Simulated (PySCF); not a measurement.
**Does the structure fit the spectrum?**

A compound C₄H₅F₃O gives the data below (simulated from a calculation) and was assigned the structure `FC(F)(F)[C@@H]1CCO1`.

13C{1H} NMR (computed): δ 135.3 (C), 58.2 (C), 13.7 (CH2, 2C).

1H NMR (400 MHz, computed): δ 1.78 (br s, 1H), 1.08 (m, 2H), 1.05 (m, 2H).

Non-relativistic, rapidly exchanging positions averaged, single conformer, isolated molecule. Shieldings: GIAO PBE0/pcSseg-1; structure optimised with GFN2-xTB; PySCF 2.14.0 with density-fitted response routines.

References, each an isolated molecule treated in the same way: 1H (σ = 31.72 ppm), 13C (σ = 186.93 ppm) against TMS.

**Question.** Compare with the shifts computed for the proposed structure, pairing carbons in order of shift.

**Answer.** Atoms are numbered as in `[F:1][C:2]([F:3])([F:4])[C@@H:5]1[CH2:6][CH2:7][O:8]1`; H(Xn) means a hydrogen on atom n.

```tsv
atom	computed for proposal	given list	difference
C2	134.1	135.3	-1.2
C5	81.2	58.2	+23.0
C7	72.3	13.7	+58.6
C6	24.7	13.7	+11.0
```

The rms difference is 31.9 ppm and the largest +58.6 ppm at C7 (sp3 CH2 bonded to O). The proposal also would give 4 carbon signals, not 3. The carbon types in order of shift don't match either: C, CH, CH2, CH2 for the proposal against C, C, CH2, CH2 in the data. The proposal doesn't fit.

**Question.** Which isomer fits?

**Answer.** SMILES OC1(C(F)(F)F)CC1.

Carbon types of the structure: 2 × C, 2 × CH2, leaving 1 H on heteroatoms. δC 135.3: CF3 carbon; 3 electronegative neighbours deshield it. δC 58.2, 13.7: three-membered-ring carbon. δH 1.78: hydrogen on an alcohol oxygen; labile proton, position sensitive to the medium. δH 1.08, 1.05: hydrogen on a three-membered-ring carbon; cyclopropane-type protons are shielded by the ring.

The data come from this structure; uniqueness wasn't tested.

OH and NH positions are those of a molecule without intermolecular hydrogen bonds; in solution they move with solvent, concentration and temperature, and exchange usually removes their couplings. Splittings by 19F in the carbon and heteronuclear signals aren't shown, as no couplings were computed. Shifts are as computed. Against solution values, carbons near 30 ppm lie about +3 ppm off and those near 130 ppm about +5 ppm. Of 1211 compounds with measured shifts, 218 miss one by over three times the rms of a fit or turn the order of signals round; such compounds aren't used in these exercises. No couplings were computed; multiplicities are counted from neighbouring protons, with m where these are inequivalent, close in shift, in a saturated or five-membered ring or joined by F or P, and br s for small geminal =CH2 splittings.

Run times: of two timed runs behind this (PBE0/pcSseg-1 NMR shielding; inputs of 13 atoms), the shorter took 21 s of wall time and the longer 39 s, on one thread of Arm Neoverse N1 or Arm Neoverse V1. The hosts were shared, so the times are rough.
